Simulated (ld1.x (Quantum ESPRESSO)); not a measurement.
## Pseudopotential generation for potassium (K): RRKJ, PBE, scalar-relativistic.

ld1.x (Quantum ESPRESSO) 7.5 was run on this input:

```
&input
   title='K', zed=19., rel=1, dft='PBE', iswitch=3,
   config='[Ar] 3d-2 4s0.75 4p0.25',
   nld=3, rlderiv=1.90, eminld=-5.0, emaxld=5.0, deld=0.02
 /
 &inputp
   pseudotype=2, tm=.false., lloc=2,
   nlcc=.true., rcore=0.85,
   file_pseudopw='K.UPF', file_wfcaegen='ae.wfc', file_wfcncgen='nc.wfc', file_beta='beta', file_chi='chi'
 /
3
3S  1  0   2.00   0.00  1.20  1.20  0.0
3P  2  1   6.00   0.00  1.60  1.60  0.0
3D  3  2  -2.00   0.15  1.75  1.75  0.0
 &test
   configts(1)='3s2 3p6 4s0.75 4p0.25'
 /
```

Command:

```bash
ld1.x < K.in > K.out
```

The program printed (shortened: banner, matrices, multipoles, cross overlaps and the repeated all-electron block are left out):

```
[... start of the log left out ...]
     Eh   =     516.338894 Ry,     258.169447 Ha,    7025.148544 eV
     Exc  =     -66.693241 Ry,     -33.346620 Ha,    -907.407767 eV

     normalization and overlap integrals

     s(1S/1S) =  1.000000  <r> =   0.0811  <r2> =    0.0088  r(max) =   0.0533
     s(2S/2S) =  1.000000  <r> =   0.3876  <r2> =    0.1781  r(max) =   0.3184
     s(2P/2P) =  1.000000  <r> =   0.3506  <r2> =    0.1524  r(max) =   0.2640
     s(3S/3S) =  1.000000  <r> =   1.2684  <r2> =    1.8637  r(max) =   1.0839
     s(3P/3P) =  1.000000  <r> =   1.4337  <r2> =    2.4453  r(max) =   1.1538
     s(4S/4S) =  1.000000  <r> =   4.9786  <r2> =   28.6881  r(max) =   4.1291
     s(4P/4P) =  1.000000  <r> =   7.0920  <r2> =   58.6065  r(max) =   5.7867

     ------------------------ End of All-electron run ------------------------

     --------------------- Generating NC pseudopotential ---------------------

      Generating local pot.: lloc=2, matching radius rcloc =   1.7500

      Computing core charge for nlcc:

       r > 0.85 : true rho core
       r < 0.85 : rho core = a sin(br)/r    a=   2.69  b=   3.24

      Integrated core pseudo-charge :   1.84

      Wfc   3S  rcut= 1.198  Estimated cut-off energy=       87.18 Ry
     l=   0 Node at 0.25424956
      This function has    1 nodes for 0 < r <    1.198

 %%%%%%%%%%%%%%%%%%%%%%%%%%%%%%%%%%%%%%%%%%%%%%%%%%%%%%%%%%%%%%%%%%%%%%%%%%%%%%
     Error in routine compute_phi (1):
     phi has nodes before r_c
 %%%%%%%%%%%%%%%%%%%%%%%%%%%%%%%%%%%%%%%%%%%%%%%%%%%%%%%%%%%%%%%%%%%%%%%%%%%%%%

     stopping ...
```

The run stopped because the RRKJ expansion in Bessel functions gave a pseudo-wave with a node inside its radius.

The run took about 0.09 s on one core of a shared server CPU.
